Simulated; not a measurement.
System: SiHICl, charge 0, doublet. SiHICl (SMILES Cl[SiH]I, doublet).
B3LYP-D3(BJ)/def2-TZVP minimum from the program:
```xyz
4

Si    -1.3106    -0.3110     0.4716
Cl    -2.2060     1.4149    -0.2264
I      1.0809    -0.3661    -0.0888
H     -1.4370    -0.2933     1.9538
```
Charge 0, spin multiplicity 2.

Total energies in def2-SVP, 19 correlated electrons, 19 frozen orbitals. Open shells are spin-unrestricted; no spin-orbit coupling. Cores are frozen in correlated methods (noble-gas shells, and filled d and f shells in the p block). Past Kr the def2 sets carry scalar-relativistic core potentials. Spin-orbit terms, left out, reach several kcal/mol for Br and I, and more for heavier atoms.

```tsv
method	program	energy (Eh)	minus CCSDT(Q) (mEh)
HF	unnamed code	-1045.47930	348.66
MP2	unnamed code	-1045.78464	43.31
CCSD	unnamed code	-1045.81784	10.12
CCSD(T)	unnamed code	-1045.82628	1.67
CCSDT(Q)	unnamed code	-1045.82795	0.00
```

Rough core times of the program's runs on a shared machine: CCSD(T) under 20 s, CCSDT(Q) 8 min.
